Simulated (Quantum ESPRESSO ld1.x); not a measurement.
Task: The mean radii <r> (bohr) of the occupied orbitals of an atom or ion are listed with their occupations. Calculated with ld1.x of Quantum ESPRESSO 7.5: Dirac Kohn-Sham, PBEsol, spin-unpolarised, spherical densities, point nucleus.

orbital      occ.      <r>
1s1/2           2  0.01197
2s1/2           2  0.04937
2p1/2           2  0.03949
2p3/2           4  0.05089
3s1/2           2   0.1284
3p1/2           2   0.1201
3p3/2           4   0.1398
3d3/2           4   0.1199
3d5/2           6   0.1255
4s1/2           2   0.2641
4p1/2           2   0.2596
4p3/2           4   0.2905
4d3/2           4   0.2785
4d5/2           6   0.2867
4f5/2    0.428571   0.2589
4f7/2    0.571429   0.2625

Name the element and its charge. Open shells, if any, are shared by 2j + 1.

Result: Z = 100, fermium, charge +53: Fm53+ in [Kr] 4d10 4f1. The 1s radius gives Z: for a bare nucleus <r> = (2 gamma + 1)/(2Z) with gamma = sqrt(1 - (Z/c)^2), 0.01184 bohr for Z = 100, and screening makes it slightly larger (0.01197 here). The occupations add up to 47, and the charge is Z minus that.

Run time: the calculation behind this took 0.71 s of wall time on one thread (processor not recorded).
